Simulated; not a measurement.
Neutral darmstadtium, 110 electrons, occupied as [Rn] 5f14 6d10 (a chosen configuration; the ground configuration is not known). All-electron calculation, Dirac Kohn-Sham, BLYP, spin-unpolarised, spherical densities, finite nucleus; Fermi nuclear charge, rms radius 6.05 fm (estimated from 0.836 A^(1/3) + 0.57 fm). Program: a radial shooting solver on a logarithmic mesh with Libxc functionals.

X-ray form factor f0, the Fourier transform of the density (f0(0) = 110):

sin(theta)/lambda (1/angstrom),f0 (electrons)
0.05,108.579
0.1,104.847
0.15,99.864
0.2,94.488
0.25,89.189
0.3,84.175
0.4,75.218
0.5,67.634
0.6,61.215
0.8,51.118
1,43.746
1.25,37.081
1.5,32.060
2,24.260

Timing: the run behind this needed 0.27 s on one thread (processor not recorded).
